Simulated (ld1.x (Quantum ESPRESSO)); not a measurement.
Building the PAW potential for V (Z = 23) (BLYP, scalar-relativistic).

| Quantity | Value |
| --- | --- |
| Element | vanadium |
| Generator | ld1.x (Quantum ESPRESSO) 7.5 |
| Type | PAW |
| Functional | BLYP |
| Relativity | scalar-relativistic |
| Frozen core | [Ne] 3s2 |
| Valence charge | 11 |
| Reference configuration | 3p6 3d3 4s1.5 4p0 (charge +0.5) |
| Partial waves | 4s (bound): rcut 1.75, rcutus 2.20 bohr; 4s channel at 3.4 Ry: rcut 1.75, rcutus 2.20 bohr; 3p (bound): rcut 1.40, rcutus 1.60 bohr; 4p (bound, empty): rcut 1.40, rcutus 1.60 bohr; 3d (bound): rcut 1.50, rcutus 2.10 bohr; 3d channel at 3.25 Ry: rcut 1.50, rcutus 2.10 bohr |
| Local potential | all-electron potential smoothed inside 1.30 bohr (lloc = -1) |
| Core correction | Bessel-smoothed model core inside 0.95 bohr |
| Augmentation charge | BESSEL, radius 1.00 bohr |

Task: Is a potential produced?

Result: No. ld1.x (Quantum ESPRESSO) 7.5 stopped with "new_paw_hamiltonian: negative rho": the pseudo-density turned negative during the self-consistent test, most likely because a state had been found with a wrong node count and its wave set to zero before. Before that it printed "Warning: n=1, l=0 expected 0 nodes, found 1".

The run behind this lasted 0.7 s of wall time on one thread (processor not recorded).
